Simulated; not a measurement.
Program: an electronic-structure code.

input.yaml

```yaml
crystal:
  periodic: [false, false, false]
  atoms:
    - { symbol: Mg, position_ang: [0.83, 0.3614, 0.1551] }
    - { symbol: F, position_ang: [-1.0497, 1.7356, -0.1499] }
    - { symbol: C, position_ang: [0.3077, -1.1161, 1.5264] }
    - { symbol: H, position_ang: [-0.9524, 1.2662, -1.2521] }
    - { symbol: S, position_ang: [-0.1246, 0.3645, -2.5569] }
    - { symbol: H, position_ang: [0.4094, -0.7915, 2.5568] }
    - { symbol: H, position_ang: [-0.7437, -1.2767, 1.2966] }
    - { symbol: H, position_ang: [0.862, -2.0371, 1.3725] }
    - { symbol: H, position_ang: [0.4613, 1.4936, -2.9486] }
magnetization:
  spin_polarized: true
  initial_magnetization: 1
basis:
  gaussian: { orbitals: "6-31G" }
hamiltonian:
  xc: pbe0
md:
  timestep: 0.5
  n_steps: 25
  ensemble: nve
  temperature: 1000.0
  initial_velocities: maxwell_boltzmann
  seed: 272135
```

Command:

```bash
$ dft run input.yaml --threads 1 --pin off --max-ram 2048MiB --backend cpu --events-out ev --progress --plain --runs-dir out
```

Q: Does this input run?

A: The input was rejected before any iteration.

```
Error: a molecule whose nuclei and cores have a total charge of 48 cannot have a net charge of 0 together with 1 unpaired electrons
```

The PBE0/6-31G dynamics run behind this (9 atoms in its input) lasted 0.02 s of wall time on one thread of Arm Neoverse V2. The host was shared with other jobs. The program was a development build.
